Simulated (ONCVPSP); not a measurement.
## Building the ONCV potential for Se (Z = 34) (PBE, scalar-relativistic).

| Property | Result |
| --- | --- |
| Element | selenium |
| Generator | ONCVPSP 4.0.1 |
| Type | optimised norm-conserving Vanderbilt (ONCV) |
| Functional | PBE |
| Relativity | scalar-relativistic |
| Frozen core | [Ar] 3d10 |
| Valence charge | 6 |
| Reference configuration | 4s2 4p4 |
| Partial waves | 4s: rc 1.40 bohr, ncon 4, nbas 8, qcut 4.8 1/bohr, 3 projectors, debl 3.9 Ha; 4p: rc 1.10 bohr, ncon 5, nbas 10, qcut 8.4 1/bohr, local; d scattering state at 0.43 Ha: rc 1.10 bohr, ncon 4, nbas 9, qcut 9 1/bohr, 2 projectors, debl 2.3 Ha |
| Local potential | the p channel |
| Core correction | Teter function, fcfact 4, rcfact 1.3 |

All-electron outer shells of the reference configuration (PBE, scalar-relativistic, ld1.x):

```
shell  level (eV)  outermost node (bohr)  outermost maximum (bohr)
   3p     -152.98                   0.21                      0.50
   3d      -53.12                      –                      0.45
   4s      -17.29                   0.70                      1.51
   4p       -6.51                   0.74                      1.82
```

(1) Does the generator finish with these settings?

Results:

(1) No. ONCVPSP 4.0.1 stopped with "optimize: ERROR ps0norm > uunorm, code will stop": the continuity conditions at rc already need more norm inside rc than the all-electron wave has, so norm conservation cannot be met. It happened in the p channel.

Run time: the ONCVPSP run behind this lasted 1.2 s of wall time on one thread (processor not recorded).
